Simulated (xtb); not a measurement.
C2H9AlN, doublet, geometry from GFN2-xTB (such geometries of metal compounds can be far from the true shape) (the spin is typed, not shown lowest).

The xtb input:
```
$ xtb mol.xyz --gfn 0 --uhf 1 --json

# file mol.xyz
13

Al     0.45612501     0.14400214     0.58553422
C      1.18040402     1.02448517    -1.10446545
H      2.00314753     0.45334385    -1.55194589
H      1.59408064     2.01416057    -0.88401319
H      0.44282261     1.18205973    -1.90181117
C     -1.48074391     0.53159024     1.08975994
H     -1.92499362    -0.27422218     1.68696724
H     -2.15887810     0.70017555     0.24339754
H     -1.55151213     1.43153730     1.70965678
N     -0.21172714    -1.59855754    -0.61587026
H     -0.84351527    -1.16649869    -1.28504584
H     -0.73313935    -2.29622058    -0.09560394
H      0.52649194    -2.06291305    -1.13422149
```

Task: What does this run give for the total energy, partial charges in atom order?

Result: 
```json
{
 "total_energy": "-13.372994 Ha",
 "partial_charges_in_atom_order": "Al1 0.37, C2 -0.47, H3 0.14, H4 0.12, H5 0.14, C6 -0.47, H7 0.14, H8 0.14, H9 0.12, N10 -1.30, H11 0.36, H12 0.36, H13 0.36"
}
```
